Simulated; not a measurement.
Results of a calculation; reference values are marked as such.
Ni, configuration [Ar] 3d8 4s2. Level of theory: Dirac Kohn-Sham, PBE, spin-unpolarised, spherical densities, point nucleus; open shells are shared between the two j in proportion to 2j + 1 (a radial shooting solver on a logarithmic mesh with Libxc functionals).

Normalised radial functions P(r) = r R(r) (large component), r in bohr:

```
   r/bohr * 2p3/2, o 3p1/2, + 3d3/2 (the largest magnitude, 2.04, reaches the edge; | marks zero, & curves that meet)
 0.005329                             &
 0.008013                             &*
  0.01205                             &*
  0.01827                             +o*
  0.02747                             + o *
  0.04131                             +  o    *
  0.06212                             +    o        *
  0.09342                             |+      o             *
   0.1405                             |  +    o                  *
   0.2113                             |    &                    *
   0.3177                         o   |        +       *
   0.4777               o             |      *    +
   0.7184             o               |*           +
     1.08                   o         *         +
    1.638                          o  *     +
    2.463                            o*  +
    3.704                             &+
     5.57                             &
    8.376                             &
```

2p3/2: eigenvalue -838.62 eV, 0 radial nodes, <r> = 0.216 bohr, 90 % of the charge inside 0.354 bohr. 3p1/2: eigenvalue -72.853 eV, 1 radial node at r = 0.269 bohr, <r> = 0.772 bohr, 90 % of the charge inside 1.19 bohr. 3d3/2: eigenvalue -9.018 eV, 0 radial nodes, <r> = 1.01 bohr, 90 % of the charge inside 1.78 bohr.

Timing: the run behind this needed 0.15 s on one thread of Arm Neoverse N1. The host was shared, so the time is rough.
